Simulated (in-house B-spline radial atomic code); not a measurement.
Whole-atom quantities along the 10-electron series, configuration [He] 2s2 2p6. Breit and QED terms are first order and not part of the total energy; the density at the nucleus is averaged over the nuclear charge. Computed with a radial B-spline atomic code at the basis-set limit: Dirac-Hartree-Fock, average of the configuration, finite nuclei.

```tsv
ion	Z	E/Z² (Eh)	Σ<r²> (bohr²)	n(0)/Z³ (bohr⁻³)	Lamb diamagnetic shielding (ppm)	repulsion over attraction	Breit energy (eV)	self-energy (eV)	vacuum polarisation (eV)	Dirac less non-relativistic energy (Eh)
Au69+	79	-2.0534	0.040927	3.8087	6473.71	0.025511	429.28	468.58	-92.024	-1010.44
Hg70+	80	-2.0599	0.039669	3.9646	6593.73	0.025142	447.56	492.16	-98.096	-1069.21
Tl71+	81	?	?	?	?	?	?	?	?	?
Pb72+	82	?	?	?	?	?	?	?	?	?
Bi73+	83	-2.0799	0.036179	4.4939	6966.36	0.024078	505.99	569.22	-118.66	-1262.89
Po74+	84	-2.0868	0.035102	4.6813	7094.98	0.023738	526.71	597.15	-126.36	-1333.59
```

**Question.** Fill in the row of Tl71+.

**Answer.** E/Z² (Eh): -2.0664; Σ<r²> (bohr²): 0.038461; n(0)/Z³ (bohr⁻³): 4.1341; Lamb diamagnetic shielding (ppm): 6715.81; repulsion over attraction: 0.02478; Breit energy (eV): 466.43; self-energy (eV): 516.77; vacuum polarisation (eV): -104.55; Dirac less non-relativistic energy (Eh): -1130.81.

**Question.** Fill in the row of Pb72+.

**Answer.** E/Z² (Eh): -2.0731; Σ<r²> (bohr²): 0.037298; n(0)/Z³ (bohr⁻³): 4.3083; Lamb diamagnetic shielding (ppm): 6839.98; repulsion over attraction: 0.024426; Breit energy (eV): 485.9; self-energy (eV): 542.44; vacuum polarisation (eV): -111.39; Dirac less non-relativistic energy (Eh): -1195.32.

**Question.** With what power of Z does the column «vacuum polarisation (eV)» change over this range?

**Answer.** A fit of the logarithm of its size against log Z from Z = 79 to 84 has slope 5.17.

Time and hardware: 12 timed runs behind this needed 0.02 to 0.64 s of wall time each (median 0.16 s), on one thread (processor not recorded).
